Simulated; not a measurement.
Reaction (ligand exchange at the Si–S bond): `C[SiH](S)[SeH]` + H–F → `C[SiH](F)[SeH]` + H₂S

Program: an electronic-structure code. Geometries: PBE0-D4/def2-TZVP. ΔE: electronic, gas phase. CCSD(T)/CBS is the MP2 limit (def2-TZVPP, def2-QZVPP) plus CCSD(T) − MP2 in def2-TZVPP, frozen cores. This one scheme is used for every species. DFT in def2-TZVPP. For Se outer-core shells are correlated without core-valence functions, which leaves a few kJ/mol of doubt a bond. Scalar relativity is left out up to krypton. Each species was taken in one conformer, which may not be the lowest.

```
       level  ΔE (kcal/mol)
      PBE-D4          -16.4
HF/CBS(def2)          -25.4
```

Problem. What does CCSD(T)/CBS give? (Best estimate.)

Solution. The calculation gave: -18.3 kcal/mol. The listed levels differ from it by 1.9, -7.1 kcal/mol.

Largest T1 diagnostic among the species: 0.010.

In def2-TZVPP, CCSD(T) changes the Hartree–Fock value by +5.6 kcal/mol (the triples alone add +1.0 kcal/mol) and MP2 changes it by +7.3 kcal/mol. The D4 term adds +2.5 kcal/mol with B3LYP and +1.4 kcal/mol with PBE0; it sums over pairs of atoms, weighted by their polarisabilities, and B3LYP, whose exchange is more repulsive, gets the larger term.

B3LYP here is the variant with VWN-RPA as its local correlation; programs differ in this.

CCSD(T)/CBS has its own doubt, a few kJ/mol and more with outer-core shells, so smaller differences from it don't rank the levels.

Wall-clock times of runs on species here (2 to 10 atoms): PBE-D4/def2-TZVPP single point (4 runs), 0.2 to 2.9 s each; PBE0-D4/def2-TZVP vibrational analysis (3 runs), 1.2 s to 1.9 min each; PBE0-D4/def2-TZVP relaxation (4 runs), 0.6 to 40 s each; CCSD(T)/def2-TZVPP single point (4 runs), 0.25 s to 3 min each. They ran on 2 to 4 threads of Arm Neoverse V1 or Arm Neoverse V2 (where recorded). Some hosts were shared with other jobs. The program was a development build.
